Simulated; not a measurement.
Input (PBE-QIDH/def2-TZVPD):

Input:
```yaml
crystal:
  periodic: [false, false, false]
  atoms:
    - {symbol: Ge, position_ang: [-0.08275598, 0.53781547, 0.33165785]}
    - {symbol: Cl, position_ang: [1.82797786, -0.31650379, -0.26015654]}
    - {symbol: Cl, position_ang: [-1.66244819, -0.72097814, -0.47520065]}
    - {symbol: H, position_ang: [-0.16581297, 0.42709784, 1.88802085]}
basis:
  gaussian:
    orbitals: def2-TZVPD
hamiltonian:
  xc: {name: PBE-QIDH}
magnetization: {spin_polarized: true, initial_magnetization: 1}
correlation: {electrons: outside_noble_gas}
```

Output:

```
WARN dft: RAYON_NUM_THREADS=1 ignored (pool sized by the plan → 1); use --threads N
Functional definition: PBE-QIDH
integrals: 0.22 GiB planned
968 factors; integrals over basis functions are off by at most 1.0e-3 eV
mean field: 1.17 GiB planned
mean field evaluation 1: about -81545.6543 eV, gradient 1.3e1 eV
mean field evaluation 2: about -81545.7385 eV, gradient 1.3e1 eV
mean field evaluation 4: about -81546.8492 eV, gradient 1.6e0 eV
mean field evaluation 8: about -81546.8866 eV, gradient 2.4e-1 eV
mean field evaluation 16: about -81546.8880 eV, gradient 8.4e-4 eV
mean field -81546.88804208 eV, -2996.7928610806 hartree, gradient 1.4e-6 eV, S^2 0.756397; 0 other end points of the search recorded, 0 dependent functions left out
24 core orbitals not correlated
reference -81546.88806197 eV, -2996.7928618114 hartree; 10, 9 occupied and 121, 122 virtual orbitals, 968 factors
second order -14.38076647 eV of doubles, -0.00000000 eV of singles
Total energy: -81551.68165080 eV, -2996.9690229515 hartree
```
